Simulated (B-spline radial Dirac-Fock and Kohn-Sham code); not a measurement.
Binding energies of Pu¹²⁺

System: plutonium as Pu¹²⁺ in the configuration [Xe] 4f14 5d10 6s2 6p2; nuclear rms radius 5.8948 fm (A = 244).

The run's input, task.json:

```json
{"items": [{
  "Z": 94,
  "q": 12,
  "cfg": [[1, 0, 2], [2, 0, 2], [2, 1, 6], [3, 0, 2], [3, 1, 6], [3, 2, 10], [4, 0, 2], [4, 1, 6], [4, 2, 10], [4, 3, 14], [5, 0, 2], [5, 1, 6], [5, 2, 10], [6, 0, 2], [6, 1, 2]],
  "A": 244,
  "rrms": 5.8948,
  "do": ["binding"]
}]}
```

Run with: `python xray_run.py task.json out`

Calculated with a radial B-spline solver, using relaxed Dirac-Fock hole states (ΔSCF) with Breit and QED corrections and a finite nucleus. The model has no electron correlation. Energies are counted from the vacuum level.

All terms are in eV, carry their sign (relaxation lowers the binding energy) and add up to the binding energy; ⟨r⟩ is the mean radius of the orbital in the initial state.

| subshell | −ε (Koopmans) | relaxation | Breit | self-energy | vacuum polarisation | binding energy | ⟨r⟩ (bohr) |
| --- | --- | --- | --- | --- | --- | --- | --- |
| K | 122891.3 | -100.55 | -517.42 | -372.63 | 95.97 | 121996.7 | 0.013 |
| L1 | 23498.9 | -57.73 | -64.91 | -61.78 | 15.39 | 23329.9 | 0.055 |
| L2 | 22657.9 | -63.75 | -107.47 | -6.02 | 1.94 | 22482.6 | 0.044 |
| L3 | 18392.4 | -57.22 | -56.44 | -5.68 | -0.46 | 18272.6 | 0.055 |
| M1 | 6212.7 | -30.20 | -12.93 | -14.50 | 3.61 | 6158.7 | 0.142 |
| M2 | 5830.3 | -31.87 | -21.82 | -1.77 | 0.50 | 5775.3 | 0.134 |
| M3 | 4832.0 | -28.32 | -10.67 | -1.50 | -0.15 | 4791.3 | 0.152 |
| M4 | 4232.3 | -32.09 | -9.48 | 0.93 | -0.16 | 4191.5 | 0.131 |
| M5 | 4033.7 | -30.93 | -6.25 | 0.43 | -0.15 | 3996.8 | 0.137 |
| N1 | 1799.3 | -11.47 | -2.99 | -3.87 | 0.97 | 1781.9 | 0.309 |
| N2 | 1624.4 | -11.67 | -5.17 | -0.38 | 0.12 | 1607.3 | 0.307 |
| N3 | 1357.6 | -9.91 | -2.16 | -0.32 | -0.05 | 1345.2 | 0.342 |
| N4 | 1079.4 | -10.22 | -1.60 | 0.30 | -0.06 | 1067.8 | 0.338 |
| N5 | 1030.3 | -9.71 | -0.82 | 0.18 | -0.05 | 1019.9 | 0.349 |
| N6 | 663.1 | -10.61 | -0.03 | 0.27 | -0.04 | 652.7 | 0.337 |
| N7 | 650.2 | -10.33 | 0.32 | 0.22 | -0.04 | 640.4 | 0.342 |
| O1 | 569.8 | -2.76 | -0.69 | -0.97 | 0.25 | 565.6 | 0.638 |
| O2 | 497.3 | -2.67 | -1.17 | -0.06 | 0.02 | 493.4 | 0.661 |
| O3 | 431.0 | -2.10 | -0.42 | -0.04 | -0.02 | 428.4 | 0.731 |
| O4 | 319.4 | -1.82 | -0.22 | 0.10 | -0.02 | 317.5 | 0.797 |
| O5 | 309.0 | -1.67 | -0.07 | 0.07 | -0.02 | 307.3 | 0.820 |
| P1 | 227.0 | -0.39 | -0.19 | -0.28 | 0.07 | 226.2 | 1.254 |
| P2,3 | 190.7 | -0.26 | -0.18 | -0.01 | 0.00 | 190.3 | 1.446 |

For the deepest level, K (1s), the Breit terms make up -0.424 % of the binding energy, QED -0.227 % and orbital relaxation -0.082 %.

Going to the tabulated ground configuration of the next ion removes an electron from P2,3 (6p), computed at 190.3 eV. NIST lists 200 ± 3 eV as the ionisation energy of this species (theoretical), +9.73 eV from the computed value. Where a p, d or f shell is open in either ion the computed value averages over both j values and all terms, while the table refers to the lowest levels; that difference holds spin-orbit splitting (largest in heavy or highly charged ions), term energies where several electrons share open shells, and correlation, and it can reach 10 % or more.
